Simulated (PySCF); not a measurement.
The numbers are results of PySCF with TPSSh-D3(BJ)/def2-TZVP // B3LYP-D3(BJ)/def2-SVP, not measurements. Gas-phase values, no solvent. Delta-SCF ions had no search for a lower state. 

Reference species (SMILES): `Cc1ccc2cccnc2c1` (neutral, multiplicity 1).

The HOMO is -6.11 eV. The HOMO–LUMO gap comes out as 4.24 eV and the vertical ionisation energy (Delta-SCF) is 8.15 eV.

Changed species: `Cc1ccc2ccccc2n1`.

### Question
Give the shifts of the HOMO, HOMO–LUMO gap and vertical ionisation energy (Delta-SCF).

### Answer
the HOMO hardly moves; the HOMO–LUMO gap goes up by 0.06 eV, to 4.30 eV; the vertical ionisation energy (Delta-SCF) rises by 0.04 eV, to 8.19 eV.
